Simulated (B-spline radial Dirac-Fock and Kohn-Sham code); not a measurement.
**Fm⁷⁹⁺: eigenvalues, ΔSCF and the reference**

System: fermium as Fm⁷⁹⁺ in the configuration 1s2 2s2 2p6 3s2 3p6 3d3.

The density-functional columns are spherical, spin-unpolarised Dirac-Kohn-Sham results without Breit or QED terms: −ε is minus the orbital energy of the initial state and ΔSCF the difference of two total energies. The reference in the last column comes from ΔSCF Dirac-Fock with Breit, self-energy and vacuum polarisation, finite nucleus, configuration average. All numbers are from a radial finite-basis atomic code, in eV; a selection of levels is shown. For the 1s level of heavy atoms much of the gap between ΔSCF and the reference is the Breit and QED part, -991.9 eV here; for other levels the error of the functional can be larger.

| level | LDA −ε | LDA ΔSCF | Dirac-Fock |
| --- | --- | --- | --- |
| K | 148896.6 | 149849.6 | 148846.4 |
| L1 | 34087.0 | 34317.1 | 34298.9 |
| L2 | 33294.7 | 33585.4 | 33414.9 |
| L3 | 27385.5 | 27610.4 | 27563.9 |
| M1 | 13089.6 | 13183.5 | 13202.9 |
| M2 | 12769.7 | 12871.0 | 12834.8 |
| M3 | 11219.9 | 11307.9 | 11299.2 |
| M4,5 | 10597.0 | 10698.1 | 10687.7 |

Values without a named source are computed, but for edge energies of neutral atoms, which are taken from tables.
